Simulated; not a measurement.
`CC(Cl)[SiH2]N` and `C[CH](Cl)[ZnH]` differ in one atom or group.

PBE0-D4/def2-TZVP geometries, multiplicity 1. Each molecule was computed in one conformer, which needn't be the lowest.

Scalar relativity is left out up to krypton.

```csv
property,`CC(Cl)[SiH2]N`
LUMO energy (ωB97M-V/def2-TZVPP) / eV,1.94
HOMO–LUMO gap (ωB97M-V/def2-TZVPP) / eV,11.59
HOMO energy (PBE0/def2-TZVPP) / eV,-7.35
LUMO energy (PBE/def2-TZVPP) / eV,-0.58
HOMO energy (ωB97M-V/def2-TZVPP) / eV,-9.65
LUMO energy (B3LYP/def2-TZVPP) / eV,0.10
```

Task: What does the change do to each property? (Best estimate.)

Result: Computed: 
| property | `C[CH](Cl)[ZnH]` | shift |
| --- | --- | --- |
| LUMO energy (ωB97M-V/def2-TZVPP) / eV | 0.73 | -1.21 |
| HOMO–LUMO gap (ωB97M-V/def2-TZVPP) / eV | 9.99 | -1.60 |
| HOMO energy (PBE0/def2-TZVPP) / eV | -7.08 | 0.27 |
| LUMO energy (PBE/def2-TZVPP) / eV | -1.33 | -0.75 |
| HOMO energy (ωB97M-V/def2-TZVPP) / eV | -9.26 | 0.39 |
| LUMO energy (B3LYP/def2-TZVPP) / eV | -0.88 | -0.98 |

With PBE0 the HOMO rises by 0.27 eV and the LUMO falls by 0.97 eV, so the gap narrows by about 1.24 eV. PBE moves the HOMO by 0.07 eV and ωB97M-V by 0.39 eV.

B3LYP here is the variant with VWN-RPA as its local correlation; programs differ in this.

Positive LUMOs are unbound, so they and the gaps depend on the basis.

Wall-clock times of runs on species here (9 to 13 atoms): PBE0-D4/def2-TZVPP single point (2 runs), 3.2 to 3.3 s each; wB97M-V/def2-TZVPP single point (2 runs), 12 to 13 s each; PBE0-D4/def2-TZVP relaxation (2 runs), 26 to 30 s each. They ran on 4 threads of Arm Neoverse V1 or Arm Neoverse V2. The hosts were shared with other jobs. The program was a development build.
